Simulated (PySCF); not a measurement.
From results back to the method.

Compound: C₂H₁₀AsB.
SMILES: `[AsH3+][BH2-]CC`

The closed-shell ground state was solved 6 times with PySCF (density fitting, gas phase), always with PBE0, in these basis sets: 6-31G, STO-3G, aug-cc-pVDZ, def2-SVP, def2-TZVP and pcSseg-2. The structure is a single PBE0-D3(BJ)/def2-SVP conformer in the gas phase; no vibrational or solvent corrections. Relativistic effects, spin–orbit coupling among them, are left out although an element past zinc is present.

```
row  total energy (Eh)  HOMO (eV)  LUMO (eV)  dipole (D)
  P         -2316.0690      -5.77       5.13        5.23
  Q         -2342.5471      -7.93       0.15        3.37
  R         -2342.1592      -7.88       0.33        3.52
  S         -2342.4898      -7.92      -0.59        3.36
  T         -2342.1075      -7.71       0.61        3.62
  U         -2342.5918      -7.95      -0.15        3.37
```

**Question.** Which basis belongs to which row?

**Answer.** P = STO-3G, Q = def2-TZVP, R = def2-SVP, S = aug-cc-pVDZ, T = 6-31G, U = pcSseg-2. From the lowest total energy up: pcSseg-2 (311 functions) 0 eV; def2-TZVP (201 functions) +1.21 eV; aug-cc-pVDZ (195 functions) +2.77 eV; def2-SVP (124 functions) +11.77 eV; 6-31G (74 functions) +13.18 eV; STO-3G (43 functions) +721.72 eV.

Conformer computed: `[CH3:1][CH2:2][BH2-:3][AsH3+:4]`: C1–C2–B3–As4 -62°.

Wall time of the runs with 14 atoms in the input: PBE0/STO-3G NMR shielding, 3.9 s; PBE0/6-31G NMR shielding, 7.2 s; PBE0/def2-SVP NMR shielding, 19 s; PBE0/def2-TZVP NMR shielding, 43 s; PBE0/aug-cc-pVDZ NMR shielding, 43 s; PBE0/pcSseg-2 NMR shielding, 90 s. They ran on one thread of Arm Neoverse N1 or Arm Neoverse V1. Each time covers all that its run computed. The hosts were shared with other jobs, which can slow a run.
